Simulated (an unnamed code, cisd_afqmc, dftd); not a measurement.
Species: C$_{2}$H$_{4}$F$_{2}$, charge 0, singlet. C2H4F2 (SMILES CC(F)F).
B3LYP-D3(BJ)/def2-TZVP minimum from the unnamed code:
```xyz
8

C     -1.3204    -0.2682     0.2745
C      0.1571    -0.0050     0.3262
F      0.8317    -0.9303    -0.4286
F      0.4396     1.2267    -0.2069
H     -1.6614    -0.2239    -0.7598
H     -1.5343    -1.2557     0.6828
H     -1.8501     0.4819     0.8614
H      0.5843    -0.0306     1.3314
```

Quantity: enthalpy of formation at 298 K (by atomisation, with harmonic B3LYP-D3(BJ) thermal terms and the atoms' measured values of the G2/97 table; no spin-orbit terms), in kcal/mol. Radicals and triplets start from unrestricted determinants; spin-orbit coupling is neglected. Cores are frozen in correlated methods. Rows without X2C or -DK are non-relativistic. The Monte Carlo rows (phaseless AFQMC, CISD trial, step 0.005/hartree) carry one-sigma bars that omit the constraint's bias. Outlying blocks are dropped, and bars are widened where a walk drifts. Over all cases where full CI ran beside it in this data, AFQMC minus full CI had a median of +0.1 mEh and passed +0.4 mEh in a tenth of the cases. CBS(X,Y): correlation extrapolated as X^-3, Hartree-Fock from the larger set (Q,5: extrapolated as (X+1)exp(-9√X)). A bracket is a step between two methods taken in the basis named. Functionals run without relativity, which enters their misses. 'core' is core correlation in cc-pwCVTZ, 'X2C' scalar relativity in cc-pVTZ-DK, both at CCSD(T). For partners of very few electrons the exact lower level stands in for a higher one.

Measured: -118.8 kcal/mol, -497.0 kJ/mol (CRC Handbook, as tabulated in the package chemicals); atomic spin-orbit terms, which the calculations lack, would raise the computed values.

| level | program | enthalpy of formation at 298 K (kcal/mol) | error against that value |
|---|---|---|---|
| PBE0-D3(BJ)/def2-TZVPD | unnamed code + dftd3 | -122.6 | -3.8 |
| r2SCANh/def2-TZVPD | unnamed code | -116.1 | 2.7 |
| CCSD(T)/cc-pVTZ | unnamed code | -102.9 | 15.9 |
| CCSD(T)/CBS(cc-pVTZ,cc-pVQZ) | unnamed code | -120.2 | -1.4 |
| CCSDT(Q)/cc-pVDZ | unnamed code | -64.5 | 54.3 |
| AFQMC/CISD/cc-pVTZ | cisd_afqmc | -103.5 ± 0.3 | 15.3 |
| CCSD(T)/CBS(cc-pVQZ,cc-pV5Z) + [AFQMC/CISD - CCSD(T)]/cc-pVTZ + core + X2C | unnamed code + cisd_afqmc | -122.1 ± 0.3 | -3.3 |
| CCSD(T)/CBS(cc-pVQZ,cc-pV5Z) + [CCSDT(Q) - CCSD(T)]/cc-pVDZ + core + X2C | unnamed code | -122.0 | -3.2 |

The highest level lies far from the tabulated value, which was not checked at its source: missing terms (atomic spin-orbit among them) or a fault of the table are possible.
